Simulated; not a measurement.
As, configuration [Ar] 3d10 4s2 4p3 (the NIST ground configuration). All-electron calculation, scalar-relativistic Kohn-Sham, r2SCAN, spin-polarised, spherical densities, finite nucleus; open shells are filled with parallel spins first; meta-GGA in the generalised Kohn-Sham scheme; Fermi nuclear charge, rms radius 4.0968 fm. Program: a radial shooting solver on a logarithmic mesh with Libxc functionals.

Normalised radial functions P(r) = r R(r), r in bohr:

r,3p up,3d down,4s up
0.005998,0.0146,0.0001,0.0705
0.009019,0.0307,0.0004,0.0939
0.01367,0.0638,0.0012,0.1179
0.02056,0.1266,0.0037,0.1323
0.03092,0.2377,0.0113,0.1204
0.04687,0.4134,0.0330,0.0583
0.07048,0.6197,0.0885,-0.0605
0.106,0.7364,0.2145,-0.1916
0.1607,0.5215,0.4593,-0.2082
0.2416,-0.1730,0.8060,0.0042
0.3634,-1.0433,1.1252,0.3085
0.5508,-1.3721,1.1850,0.2977
0.8283,-0.9276,0.9004,-0.1708
1.246,-0.3316,0.4771,-0.6783
1.888,-0.0544,0.1587,-0.7633
2.839,-0.0033,0.0308,-0.4447
4.27,0.0000,0.0027,-0.1316
6.473,0.0000,0.0001,-0.0145

3p up: eigenvalue -136.91 eV, 1 radial node at r = 0.223 bohr, <r> = 0.617 bohr, 90 % of the charge inside 0.945 bohr. 3d down: eigenvalue -40.970 eV, 0 radial nodes, <r> = 0.675 bohr, 90 % of the charge inside 1.13 bohr. 4s up: eigenvalue -16.028 eV, 3 radial nodes at r = 0.0585, 0.240, 0.733 bohr, <r> = 1.96 bohr, 90 % of the charge inside 2.95 bohr.

Timing: the run behind this needed 0.21 s of wall time on one thread of Intel Xeon Platinum 8488C. The host was shared with other jobs.
